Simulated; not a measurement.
The numbers below are computed, except where a source is named.
Species: the osmium ion Os63+. Configuration: [Ne] 3s1.5 3p1 3d0.5 (fractional occupations, a model configuration).

Code: a radial shooting solver on a logarithmic mesh with Libxc functionals. Model: scalar-relativistic Kohn-Sham, exchange-only B88, spin-polarised, spherical densities, finite nucleus; open shells are filled with parallel spins first (spin-orbit coupling, left out, can overturn this in heavy ions); Fermi nuclear charge, rms radius 5.4126 fm.

Energy parts (eV):
total: -340808.39
kinetic: 388521.09
electron-nucleus: -753931.09
Hartree: 28836.91
exchange: -4235.29

Orbitals (lengths in bohr, moments of r in powers of bohr; r(max) is where P^2 peaks):
orbital  occ.  eigenvalue (eV)       <r^4>   r(max)
1s up       1        -79200.04   5.105e-07  0.01103
1s down     1        -79193.60   5.104e-07  0.01103
2s up       1        -17942.99  0.00007147  0.06299
2s down     1        -17933.54  0.00007128  0.06299
2p up       3        -16324.74  0.00005567  0.05172
2p down     3        -16315.12  0.00005550  0.05173
3s up       1        -7315.947    0.001902   0.1692
3s down   0.5        -7282.409    0.001910   0.1692
3p up       1        -6838.581    0.001885   0.1655
3p down     0        -6805.594    0.001895   0.1655
3d up     0.5        -6439.049    0.001227   0.1312
3d down     0        -6409.933    0.001227   0.1308
4s up       0        -3917.480     0.02056   0.3338
4s down     0        -3905.389     0.02074   0.3345
4p up       0        -3722.411     0.02161   0.3365
4p down     0        -3710.747     0.02181   0.3373

The highest occupied level is 3d up at -6439.0 eV. The configuration is held as typed, so some empty levels lie below it. The spin density at the nucleus is 14244 e/bohr^3 (1s -19, 2s -55, 3s 14318). The density falls to 0.001 e/bohr^3 at r = 0.52 bohr. The electron density at the nucleus is 1.779e+06 e/bohr^3 (large components only).

The run behind this needed 0.16 s of wall time on one thread (processor not recorded).
